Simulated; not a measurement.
The numbers below are computed, except where a source is named.
Ra III, configuration [Xe] 4f14 5d8 6s2 6p6 7p2 (not the ground configuration). Level of theory: Dirac Kohn-Sham, OLYP, spin-unpolarised, spherical densities, finite nucleus; open shells are shared between the two j in proportion to 2j + 1; Fermi nuclear charge, rms radius 5.7211 fm (a radial shooting solver on a logarithmic mesh with Libxc functionals).

Radial electron density D(r) = 4 pi r^2 rho(r):

r (bohr),D(r) (e/bohr)
0.0009212,16.19
0.001081,20.16
0.001269,24.96
0.001489,30.71
0.001747,37.53
0.00205,45.50
0.002406,54.64
0.002823,64.89
0.003313,76.10
0.003888,87.93
0.004563,99.86
0.005355,111.2
0.006284,121.1
0.007374,128.5
0.008654,132.7
0.01016,133.2
0.01192,130.3
0.01398,125.1
0.01641,119.8
0.01926,117.5
0.0226,120.6
0.02652,130.3
0.03112,145.0
0.03652,159.7
0.04286,168.0
0.0503,165.5
0.05903,153.4
0.06927,139.7
0.08129,135.0
0.09616,144.4
0.1128,158.2
0.1324,160.3
0.1554,142.2
0.1824,114.2
0.214,97.26
0.2511,101.1
0.2947,112.2
0.3458,109.4
0.4058,87.58
0.4763,60.49
0.5589,42.59
0.6559,35.11
0.7697,30.38
0.9032,23.63
1.06,16.47
1.244,11.74
1.46,9.382
1.713,7.516
2.01,5.163
2.359,2.852
2.768,1.398
3.249,0.8555
3.812,0.7689
4.474,0.6634
5.25,0.4154
6.161,0.1903
7.23,0.06474
8.484,0.01504
9.956,0.002150
11.68,0.0001776

D(r) has 4 maxima, at r = 0.00960, 0.0450, 0.125, 0.314 bohr, and minima at 0.0193, 0.0794, 0.225 bohr, inside which lie 2.05, 10.96, 30.22 electrons.

Run time: the run behind this took 0.16 s of wall time on one thread (processor not recorded).
